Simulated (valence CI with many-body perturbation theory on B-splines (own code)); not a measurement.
The numbers below are computed, except where a source is named.
## Level structure of Fr66+

Method: valence CI with perturbative core correlation (CI+MBPT): three valence electrons over a frozen Dirac-Fock core [Ar], radial functions for each j: 7 s, 7 p, 8 d, 6 f, 4 g, 1 h, with the one-electron correlation potential Σ1, the two-electron term Σ2, the three-electron term Σ3, Breit, model QED; selected CI, second order for the rest, scaled by the run's own slope (own B-spline code, finite nucleus).

The last digits are not significant, and no measured levels were compared; by estimate large intervals hold to a few tenths of a per cent, small ones and those within an open d or f shell to about a per cent. The list stops below the first excitations out of the core. Only levels of the ground parity were solved; by the run's estimate the other parity begins above the list, which can be wrong where configurations are misplaced.

Levels 1 to 7 of 7, with energies above the lowest level, (3d3/2^3) J=3/2. "Leading %" is the weight of the configuration and term that name the level; weights of strongly mixed levels are sums over their largest components and can fall short, so below about 35 % the name and the second component can differ from the true leading terms, or belong to a minority configuration. In the jj column 3d3/2^4 stands for four electrons in 3d with j = 3/2.

```json
{"No.": "1", "Configuration": "3d3", "Term": "2D", "J": "3/2", "E (cm⁻¹)": "0", "Leading %": "42", "Second component": "39 % 3d3 4F", "g": "0.744", "Leading jj": "3d3/2^3 (100 %)"}
{"No.": "2", "Configuration": "3d3", "Term": "4F", "J": "5/2", "E (cm⁻¹)": "1195300", "Leading %": "79", "Second component": "19 % 3d3 2D", "g": "1.052", "Leading jj": "3d3/2^2 3d5/2 (100 %)"}
{"No.": "3", "Configuration": "3d3", "Term": "4P", "J": "3/2", "E (cm⁻¹)": "1254900", "Leading %": "38", "Second component": "34 % 3d3 4F", "g": "1.144", "Leading jj": "3d3/2^2 3d5/2 (100 %)"}
{"No.": "4", "Configuration": "3d3", "Term": "2H", "J": "9/2", "E (cm⁻¹)": "1284900", "Leading %": "49", "Second component": "41 % 3d3 2G", "g": "1.016", "Leading jj": "3d3/2^2 3d5/2 (100 %)"}
{"No.": "5", "Configuration": "3d3", "Term": "2G", "J": "7/2", "E (cm⁻¹)": "1294700", "Leading %": "51", "Second component": "26 % 3d3 4F", "g": "1.021", "Leading jj": "3d3/2^2 3d5/2 (99 %)"}
{"No.": "6", "Configuration": "3d3", "Term": "4P", "J": "1/2", "E (cm⁻¹)": "1308700", "Leading %": "56", "Second component": "44 % 3d3 2P", "g": "1.765", "Leading jj": "3d3/2^2 3d5/2 (100 %)"}
{"No.": "7", "Configuration": "3d3", "Term": "2D", "J": "5/2", "E (cm⁻¹)": "1554800", "Leading %": "51", "Second component": "25 % 3d3 2F", "g": "1.196", "Leading jj": "3d3/2^2 3d5/2 (99 %)"}
```

The ionisation energy to 3d2 3F_2 of the next ion comes out as 7670.3 eV (NIST: 7670 ± 40 eV (theoretical)). All 7 levels together are meant to be complete up to 2329000 cm⁻¹.

Cost: the calculation behind this took 17 s on one thread of Arm Neoverse V1. The host was shared with other jobs.
